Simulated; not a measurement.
Input (PBE0/def2-TZVP):

Input:
```yaml
crystal:
  periodic: [false, false, false]
  atoms:
    - {symbol: Fe, position_ang: [0.23569583, 0.07624769, -0.34159380]}
    - {symbol: O, position_ang: [-0.82647987, -0.26824326, 1.05437544]}
    - {symbol: H, position_ang: [1.26090699, 0.40951897, -1.56318198]}
    - {symbol: H, position_ang: [-0.77715951, -0.24601291, 2.00961724]}
basis:
  gaussian:
    orbitals: def2-TZVP
hamiltonian:
  xc: {name: PBE0}
magnetization: {spin_polarized: true, initial_magnetization: 4}
relax: {f_tol: 0.003, max_steps: 100}
```

Output:

```
Functional definition: PBE0
integrals: 0.02 GiB planned
770 factors; their error is unknown
mean field: 0.32 GiB planned
mean field evaluation 1: about -36453.8859 eV, gradient 4.2e1 eV
mean field evaluation 2: about -36442.0283 eV, gradient 7.6e1 eV
mean field evaluation 4: about -36459.4560 eV, gradient 3.1e0 eV
mean field evaluation 8: about -36459.4956 eV, gradient 2.0e-1 eV
mean field evaluation 16: about -36459.6427 eV, gradient 1.7e-2 eV
mean field evaluation 32: about -36459.6427 eV, gradient 2.9e-6 eV
mean field evaluation 64: about -36459.5025 eV, gradient 1.0e0 eV
mean field -36459.64270474 eV, -1339.8671561658 hartree, gradient 2.3e-10 eV, S^2 6.019211; 5 other end points of the search recorded, 0 dependent functions left out
the calculation of the forces begins
reference -36459.64273744 eV, -1339.8671573675 hartree; 20, 16 occupied and 68, 72 virtual orbitals, 770 factors
relax step   1: F+E_penalty+E_count = -36459.64270474 eV  Δ(F+E_penalty+E_count) = +0.000e0 eV  max|allowed force component| = 1.908e-1 eV/Å  Δτ_max = 0.0000 Å  (292 SCF iters, accepted)
these checks for a lower state are left out or cut short: starts, cluster_reference, orbital_swaps, neighbouring_geometries, increment
integrals: 0.02 GiB planned
770 factors; their error is unknown
mean field: 0.32 GiB planned
mean field -36459.64379897 eV, -1339.8671963781 hartree, gradient 1.7e-10 eV, S^2 6.019212; 0 other end points of the search recorded, 0 dependent functions left out
the calculation of the forces begins
reference -36459.64383165 eV, -1339.8671975788 hartree; 20, 16 occupied and 68, 72 virtual orbitals, 770 factors
relax step   2: F+E_penalty+E_count = -36459.64379897 eV  Δ(F+E_penalty+E_count) = -1.094e-3 eV  max|allowed force component| = 8.656e-2 eV/Å  Δτ_max = 0.0065 Å  (209 SCF iters, accepted)
these checks for a lower state are left out or cut short: starts, cluster_reference, orbital_swaps, neighbouring_geometries, increment
integrals: 0.02 GiB planned
770 factors; their error is unknown
mean field: 0.32 GiB planned
mean field evaluation 96: about -36459.6441 eV, gradient 2.6e-5 eV
mean field -36459.64413238 eV, -1339.8672086304 hartree, gradient 3.2e-10 eV, S^2 6.019185; 0 other end points of the search recorded, 0 dependent functions left out
the calculation of the forces begins
reference -36459.64416504 eV, -1339.8672098308 hartree; 20, 16 occupied and 68, 72 virtual orbitals, 770 factors
relax step   3: F+E_penalty+E_count = -36459.64413238 eV  Δ(F+E_penalty+E_count) = -3.334e-4 eV  max|allowed force component| = 2.388e-2 eV/Å  Δτ_max = 0.0085 Å  (210 SCF iters, accepted)
these checks for a lower state are left out or cut short: starts, cluster_reference, orbital_swaps, neighbouring_geometries, increment
integrals: 0.02 GiB planned
770 factors; their error is unknown
mean field: 0.32 GiB planned
mean field -36459.64425049 eV, -1339.8672129712 hartree, gradient 2.5e-10 eV, S^2 6.019185; 0 other end points of the search recorded, 0 dependent functions left out
the calculation of the forces begins
reference -36459.64428315 eV, -1339.8672141713 hartree; 20, 16 occupied and 68, 72 virtual orbitals, 770 factors
relax step   4: F+E_penalty+E_count = -36459.64425049 eV  Δ(F+E_penalty+E_count) = -1.181e-4 eV  max|allowed force component| = 6.818e-3 eV/Å  Δτ_max = 0.0050 Å  (200 SCF iters, accepted)
these checks for a lower state are left out or cut short: starts, cluster_reference, orbital_swaps, neighbouring_geometries, increment
integrals: 0.02 GiB planned
770 factors; their error is unknown
mean field: 0.32 GiB planned
mean field evaluation 128: about -36459.5061 eV, gradient 2.0e-1 eV
mean field -36459.64427092 eV, -1339.8672137219 hartree, gradient 4.6e-10 eV, S^2 6.019183; 0 other end points of the search recorded, 0 dependent functions left out
the calculation of the forces begins
reference -36459.64430358 eV, -1339.8672149219 hartree; 20, 16 occupied and 68, 72 virtual orbitals, 770 factors
relax step   5: F+E_penalty+E_count = -36459.64427092 eV  Δ(F+E_penalty+E_count) = -2.043e-5 eV  max|allowed force component| = 3.317e-3 eV/Å  Δτ_max = 0.0030 Å  (196 SCF iters, accepted)
these checks for a lower state are left out or cut short: starts, cluster_reference, orbital_swaps, neighbouring_geometries, increment
integrals: 0.02 GiB planned
770 factors; their error is unknown
mean field: 0.32 GiB planned
mean field evaluation 160: about -36459.6443 eV, gradient 4.5e-6 eV
mean field -36459.64427601 eV, -1339.8672139090 hartree, gradient 4.5e-6 eV, S^2 6.019180; 0 other end points of the search recorded, 0 dependent functions left out
the calculation of the forces begins
reference -36459.64430867 eV, -1339.8672151090 hartree; 20, 16 occupied and 68, 72 virtual orbitals, 770 factors
relax step   6: F+E_penalty+E_count = -36459.64427601 eV  Δ(F+E_penalty+E_count) = -5.091e-6 eV  max|allowed force component| = 3.487e-4 eV/Å  Δτ_max = 0.0020 Å  (57 SCF iters, accepted)
integrals: 0.02 GiB planned
770 factors; their error is unknown
mean field: 0.32 GiB planned
mean field evaluation 192: about -36459.6443 eV, gradient 3.0e-5 eV
mean field -36459.64427601 eV, -1339.8672139090 hartree, gradient 4.5e-6 eV, S^2 6.019180; 6 other end points of the search recorded, 0 dependent functions left out
the calculation of the forces begins
reference -36459.64430867 eV, -1339.8672151090 hartree; 20, 16 occupied and 68, 72 virtual orbitals, 770 factors
Total energy: -36459.64430867 eV, -1339.8672151090 hartree
Atom 0 at     0.242971     0.078764    -0.325508 Å, force    -0.000349    -0.000116     0.000038 eV/Å
Atom 1 at    -0.835353    -0.271223     1.049430 Å, force    -0.000055    -0.000019    -0.000122 eV/Å
Atom 2 at     1.255206     0.407611    -1.565369 Å, force     0.000182     0.000061     0.000082 eV/Å
Atom 3 at    -0.769860    -0.243642     2.000663 Å, force     0.000222     0.000074     0.000002 eV/Å
Dipole moment:     0.044265     0.016309     0.261249 e Å
```

The spin state was set by rule; other spins were not relaxed.
